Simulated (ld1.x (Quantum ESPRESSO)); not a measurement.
## Ac: PAW pseudisation with LDA (PZ), scalar-relativistic reference atom.

* Element: Ac (Z = 89)
* Generator: ld1.x (Quantum ESPRESSO) 7.5
* Type: PAW
* Functional: LDA (PZ)
* Relativity: scalar-relativistic
* Frozen core: [Rn]
* Valence charge: 3
* Reference configuration: 5f0 6d1 7s1 7p1
* Partial waves: 7s (bound): rcut 3.50, rcutus 4.35 bohr; 7s channel at 2.25 Ry: rcut 3.50, rcutus 4.35 bohr; 7p (bound): rcut 3.80, rcutus 4.80 bohr; 7p channel at 3.85 Ry: rcut 3.80, rcutus 4.80 bohr; 6d (bound): rcut 4.25, rcutus 4.50 bohr; 6d channel at 3.8 Ry: rcut 4.25, rcutus 4.50 bohr; 5f (bound, empty): rcut 1.70, rcutus 1.90 bohr; 5f channel at 0.6 Ry: rcut 1.70, rcutus 1.90 bohr
* Local potential: all-electron potential smoothed inside 4.00 bohr (lloc = -2)
* Core correction: Bessel-smoothed model core inside 1.80 bohr
* Augmentation charge: PSQ, radius 1.80 bohr

(1) Does the generator finish with these settings?

Results:

(1) No. ld1.x (Quantum ESPRESSO) 7.5 stopped with "new_paw_hamiltonian: negative rho": the spherical valence density built from the smooth waves and the augmentation charge turned negative at some radius.

The calculation behind this lasted 0.26 s of wall time on one thread (processor not recorded).
